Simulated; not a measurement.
Consider the isomerisation: `CC1N[SiH2]1` → `CN(C)[SiH]`.

Gas-phase electronic energies from the program, PBE0-D4/def2-TZVP geometries. CCSD(T)/CBS is the MP2 limit (def2-TZVPP, def2-QZVPP) plus CCSD(T) − MP2 in def2-TZVPP, frozen cores. Functionals use def2-TZVPP. HSE06 is defined as in plane-wave codes.

`CC1N[SiH2]1`:

```xyz
11

C     0.134    1.007   -1.131
C     0.100   -0.294   -0.379
N     0.916   -0.334    0.872
Si   -0.752   -0.620    1.214
H    -0.007    1.853   -0.456
H     1.098    1.142   -1.634
H    -0.652    1.039   -1.890
H     0.204   -1.172   -1.022
H     1.637   -1.040    0.913
H    -1.234   -1.993    1.497
H    -1.445    0.412    2.014
```

`CN(C)[SiH]`:

```xyz
11

C    -0.285    0.921    0.993
N    -0.076   -0.300    0.241
C     0.335   -0.036   -1.121
Si   -0.323   -1.816    0.999
H    -0.593    0.687    2.013
H    -1.062    1.540    0.528
H     0.635    1.517    1.035
H    -0.421    0.561   -1.647
H     0.481   -0.971   -1.657
H     1.273    0.534   -1.140
H     0.037   -2.637   -0.244
```

```tsv
level	ΔE (kJ/mol)
LDA (SPW92)	-4.3
HSE06-D4	-1.7
ωB97M-V	-10.6
B2PLYP	-11.2
r2SCAN0	6.8
LC-ωPBE	12.3
HF/def2-SVP	-37.3
CCSD/CBS(def2)	-8.5
```

**Question.** What does CCSD(T)/CBS give? (Estimate.)

**Answer.** Computed: -7.7 kJ/mol. The listed levels differ from it by 3.4, 6.0, -2.9, -3.5, 14.5, 20.0, -29.6, -0.8 kJ/mol.

**Question.** What do rigid-rotor, harmonic-oscillator terms from PBE0-D4/def2-TZVP frequencies (298.15 K, 1 bar) make of the CCSD(T)/CBS value? (Estimate.)

**Answer.** Computed: ΔZPE = +9.3 kJ/mol, ΔH = +2.2 kJ/mol, ΔS = 6 J/(mol·K), ΔG = +0.4 kJ/mol.

Largest T1 diagnostic among the species: 0.015.

The D4 term adds −3.4 kJ/mol with B3LYP and −1.8 kJ/mol with PBE0; it sums over pairs of atoms, weighted by their polarisabilities, and B3LYP, whose exchange is more repulsive, gets the larger term. From BLYP to BHLYP (50 % exact exchange), in def2-TZVPP and without D4, ΔE moves by +6.9 kJ/mol.

B3LYP here is the variant with VWN-RPA as its local correlation; programs differ in this.

CCSD(T)/CBS has its own doubt, a few kJ/mol and more with outer-core shells, so smaller differences from it don't rank the levels.

Wall-clock times of runs on species here (11 atoms): LC-wPBE/def2-TZVPP single point (2 runs), 1.8 to 3.6 s each; CCSD(T)/def2-SVP single point (2 runs), 2.1 to 4.5 s each; B97M-V/def2-TZVPP single point (2 runs), 6.5 to 15 s each; PBE0-D4/def2-TZVP relaxation (2 runs), 11 to 34 s each; MP2/def2-QZVPP single point (2 runs), 16 to 32 s each; CCSD(T)/def2-TZVPP single point (2 runs), 51 s to 8 min each. They ran on 2 to 4 threads of Arm Neoverse V1 or Arm Neoverse V2. The hosts were shared, and the program was a development build.
